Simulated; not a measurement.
Reactions of C2H7B2F, SMILES `BC(B)CF`.

Computed with an electronic-structure code on PBE0-D4/def2-TZVP structures; ΔE is electronic, products minus reactants. CBS: MP2 limit from def2 TZ/QZ plus the TZ coupled-cluster correction, frozen cores. This one scheme is used for every species, atoms too. DFT in def2-TZVPP. Open shells (•) are unrestricted, without spin–orbit coupling. Spin–orbit coupling would lower the free atoms: a little for B, C, F. Scalar relativity is left out up to krypton. One conformer a species, not always the lowest.

```csv
reaction,HF/CBS(def2) (kcal/mol),CCSD/CBS(def2) (kcal/mol),PBE-D4 (kcal/mol),CCSD(T)/CBS(def2) (kcal/mol)
`BC(B)CF` + H₂ → `BCB` + `CF`,-17.0,-12.4,-10.6,-11.3
`BC(B)CF` + H₂ → `BC(B)C` + H–F,-21.3,-23.5,-20.6,-23.1
`BC(B)CF` + `[ZnH2]` → `F[CH2][ZnH]` + `BCB`,3.5,1.4,0.8,1.3
`BC(B)CF` + `NC[SiH3]` → `FCNC[SiH3]` + `BCB`,-3.4,-2.4,-3.8,-2.5
`BC(B)CF` + `C=N` → `BC(CF)N=C` + BH₃,17.7,20.1,21.3,20.1
`BC(B)CF` + `O[SiH3]` → `BC(B)O[SiH3]` + `CF`,16.5,18.1,15.6,18.0
`BC(B)CF` → 2 B• + 2 C• + F• + 7 H•,821.8,1048.9,1085.5,1061.0
`BC(B)CF` → `BCB` + `[CH]F`,77.5,88.1,92.1,88.8
```

Largest T1 diagnostic: 0.018, for `[CH]F`.

Wall-clock times of runs on species here (2 to 13 atoms): PBE0-D4/def2-TZVPP single point (16 runs), 0.05 to 3.7 s each; PBE0-D4/def2-TZVP vibrational analysis (15 runs), 0.15 s to 6.8 min each. They ran on 2 to 4 threads of various Arm Neoverse and Intel Xeon processors (where recorded). Some hosts were shared with other jobs. The program was a development build.
